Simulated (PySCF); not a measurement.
# Correlation energy of Po⁺ (polonium, charge +1)

[Xe] 4f14 5d10 6s1 6p3 6d1, high-spin 6D determinant (an excited configuration). Calculation: PySCF 2.14, in aug-cc-pVQZ-DK3; scalar relativity by spin-free X2C-1e. Frozen: [Xe] 4f14 5d10; 5 electrons correlated.

| level | correlation energy (mhartree) |
| --- | --- |
| CCSD | -28.29 |
| (T) | -0.43 |
| CCSD(T) | -28.72 |

Diagnostics: T1 = 0.0033, D1 = 0.0057, largest double amplitude 0.021.

Task: Is a single reference adequate?

Result: Yes, within this model without spin-orbit coupling: T1 lies below 0.03 and no double amplitude reaches 0.07.

Spin-orbit coupling is strong in this species, so the high-spin LS determinant is a model state.
